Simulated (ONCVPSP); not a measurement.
**Pseudopotential generation for Pt (Z = 78): ONCV, LDA (Perdew-Wang 92), scalar-relativistic.**

ONCVPSP 4.0.1 input, shortened (lines: element, Z, core and valence counts, functional; n l f; lmax; l rc ep ncon nbas qcut; lloc lpopt rc5 dvloc0; l nproj debl; icmod fcfact rcfact), LDA (Perdew-Wang 92), scalar-relativistic:

```
  Pt 78.00   12    2  -001012      upf
    1    0    2.00
    2    0    2.00
    2    1    6.00
    3    0    2.00
    3    1    6.00
    3    2   10.00
    4    0    2.00
    4    1    6.00
    4    2   10.00
    4    3   14.00
    5    0    2.00
    5    1    6.00
    5    2    9.00
    6    0    1.00
    2
    0    1.85    0.00    5    8    3.40
    1    1.65    0.44    4    8    4.90
    2    2.05    0.00    3    8    8.30
    4    5    1.10   -1.00
    0    3    0.70
    1    1    1.10
    2    1    3.00
    2    0.50    1.10
```

All-electron outer shells of the reference configuration (LDA (PZ), scalar-relativistic, ld1.x):

```csv
shell,level (eV),outermost node (bohr),outermost maximum (bohr)
5p,-56.29,0.53,0.98
5d,-6.38,0.57,1.26
6s,-5.97,1.14,2.38
```

Problem. Does the generator finish with these settings?

Solution. No. ONCVPSP 4.0.1 stopped with "optimize: ERROR ps0norm > uunorm, code will stop": the continuity conditions at rc already need more norm inside rc than the all-electron wave has, so norm conservation cannot be met. It happened in the s channel.

Time and hardware: the ONCVPSP run behind this lasted 0.3 s of wall time on one thread (processor not recorded).
